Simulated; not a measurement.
Pulling on the Ga1–H2 bond in GaH3O (SMILES [OH][GaH2]) (multiplicity 1 held, fragments rigid). Energies count from the point at 1.556 Å.
Geometry at that point (charge 0, multiplicity 1):
```xyz
5

Ga    -0.2252    -0.2844     0.0258
H      0.0603    -1.2972     1.1723
H     -1.3595    -0.3087    -1.0529
O      0.9382     1.0873    -0.0240
H      0.7756     1.7230    -0.7275
```

R- and RO- levels are restricted; in cc, def2 and unpolarised 6-31G sets they are followed outwards from rest. Unrestricted levels (U-) break spin symmetry where that is lower. Curves can end on different states.

Frozen-core correlation. Filled d and f shells under p-block atoms count as core.

Programs: an electronic-structure code with Gaussian orbitals. Each number belongs to the level named beside it.

Task: One of these levels gives 319.7 kJ/mol for the energy at R = 4.980 Å. Which?
A) R-r2SCAN/cc-pVTZ
B) R-CCSD(T)/cc-pVTZ
C) R-PBE/cc-pVTZ
D) U-CCSD/cc-pVTZ

Result: B, R-CCSD(T)/cc-pVTZ. The others give 449.1 (R-PBE/cc-pVTZ), 489.9 (R-r2SCAN/cc-pVTZ), 351.1 (U-CCSD/cc-pVTZ). This far out, restricted CCSD(T) breaks down and falls below the unrestricted value: its 319.7 kJ/mol is a failure of the method, not the bond's true energy.

Doubts at one or more of the structures used: a restricted determinant that unrestricted orbitals would lower (R-PBE/cc-pVTZ, R-r2SCAN/cc-pVTZ, R-CCSD(T)/cc-pVTZ); a spin-contaminated determinant (U-CCSD/cc-pVTZ); other coupled-cluster roots lie near (R-CCSD(T)/cc-pVTZ); T1 above 0.05 (R-CCSD(T)/cc-pVTZ).
